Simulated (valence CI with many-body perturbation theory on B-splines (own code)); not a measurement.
## Th⁸⁵⁺: one-electron terms

Computed by configuration interaction combined with many-body perturbation theory (CI+MBPT): three valence electrons over a frozen Dirac-Fock core [He], radial functions for each j: 11 s, 11 p, 10 d, 8 f, 5 g, 2 h, with the one-electron correlation potential Σ1, the two-electron term Σ2, the three-electron term Σ3, Breit, model QED; selected CI, second order for the rest, scaled by the run's own slope (own B-spline code, finite nucleus).

No measured spectrum was set against this ion. As an estimate, large intervals hold to a few tenths of a per cent, small ones and those within an open d or f shell to about a per cent.

These are the spectroscopic orbitals of the CI (the correlating ones are not listed), shaped by the core and the other valence electrons. h is the expectation value of the core's Dirac-Fock operator, without the valence repulsion; Σ1 is computed up to l = 3 at one energy for each symmetry, that of its lowest orbital but kept below the first core excitation, so for empty shells it is not the orbital's own correlation shift; Breit and QED include the response of the core.

```tsv
Orbital	h (hartree)	Σ1 (cm⁻¹)	Breit (cm⁻¹)	QED (cm⁻¹)	⟨r⟩ (bohr)
2s1/2	-1146.4	-1893	255073	343500	0.05656
3s1/2	-490.94	-503	69663	98766	0.1344
4s1/2	-268.95	-200	27092	40105	0.2475
5s1/2	-169.04	-99.0	13397	20007	0.3954
6s1/2	-115.87	-56.0	7572	11361	0.5782
7s1/2	-84.303	-34.7	4690	7056	0.7956
2p1/2	-1136.3	-5959	520199	39771	0.04564
3p1/2	-488.18	-1425	134735	8550	0.1241
4p1/2	-267.85	-554	51533	3301	0.2376
5p1/2	-168.49	-271	25321	1617	0.3859
6p1/2	-115.56	-153	14266	910	0.5692
7p1/2	-84.112	-94.3	8820	563	0.7871
2p3/2	-996.62	-2584	138014	57889	0.05480
3p3/2	-446.55	-631	40004	15460	0.1373
4p3/2	-250.5	-249	21882	6285	0.2552
5p3/2	-159.71	-124	11051	3155	0.4080
6p3/2	-110.53	-70.2	6335	1803	0.5958
7p3/2	-80.967	-43.7	3965	1126	0.8180
3d3/2	-445.77	-285	4670	223	0.1149
4d3/2	-250.17	-127	2598	392	0.2331
5d3/2	-159.54	-66.0	1214	260	0.3862
6d3/2	-110.43	-38.5	735	167	0.5743
7d3/2	-80.906	-24.3	475	111	0.7969
3d5/2	-435.15	-215	1440	4715	0.1192
4d5/2	-245.65	-94.6	808	2253	0.2383
5d5/2	-157.22	-49.2	375	1207	0.3926
6d5/2	-109.09	-28.7	228	713	0.5818
7d5/2	-80.063	-18.1	148	455	0.8056
4f5/2	-245.6	-20.9	27.6	-525	0.2041
5f5/2	-157.2	-12.1	22.9	-247	0.3584
6f5/2	-109.08	-7.4	13.2	-136	0.5478
7f5/2	-80.056	-4.8	9.3	-82.7	0.7719
4f7/2	-243.46	-18.7	8.5	521	0.2069
5f7/2	-156.1	-10.7	7.1	289	0.3617
6f7/2	-108.44	-6.5	3.8	174	0.5515
7f7/2	-79.653	-4.2	2.7	112	0.7761
5g7/2	-156.09		0.1	-177	0.3153
6g7/2	-108.43		0.1	-102	0.5052
7g7/2	-79.652		0.1	-64.2	0.7300
5g9/2	-155.44		0.0	142	0.3175
6g9/2	-108.06		0.0	83.2	0.5076
7g9/2	-79.414		0.0	52.8	0.7326
6h9/2	-108.06				0.4495
6h11/2	-107.81				0.4512
```

Among the shells of the start configuration 2s2 2p1, Σ1 is largest in size for 2p1/2, where it is 0.0024 % of h.

Lowest root of each symmetry, sizes in configuration state functions:

| J | Parity | Roots | Reference | Variational | Second order | Change by selected CI (cm⁻¹) | Change by second order (cm⁻¹) |
| --- | --- | --- | --- | --- | --- | --- | --- |
| 1/2 | even | 29 | 82 | 15066 | 8884 | -23142 | 0 |
| 3/2 | even | 35 | 120 | 24591 | 26305 | -13013 | 0 |
| 5/2 | even | 30 | 121 | 28147 | 38917 | -15436 | -1 |
| 7/2 | even | 15 | 89 | 22241 | 35626 | -7180 | -6 |
| 9/2 | even | 7 | 60 | 13957 | 19989 | -11925 | -4 |
| 11/2 | even | 1 | 26 | 3535 | 6613 | -6638 | 0 |
| 13/2 | even | 1 | 10 | 4276 | 5560 | -9725 | -1 |
| 1/2 | odd | 27 | 80 | 14637 | 9843 | -20660 | 0 |
| 3/2 | odd | 36 | 122 | 24158 | 23473 | -16231 | 0 |
| 5/2 | odd | 26 | 116 | 26541 | 34381 | -17817 | -1 |
| 7/2 | odd | 16 | 92 | 22798 | 32502 | -12232 | -3 |
| 9/2 | odd | 5 | 55 | 11471 | 17506 | -7074 | -5 |
| 11/2 | odd | 2 | 29 | 5609 | 11391 | -9773 | -2 |

The calculation behind this took 94 s of wall time on one thread of Arm Neoverse V1. The host was shared with other jobs, which can slow a run.
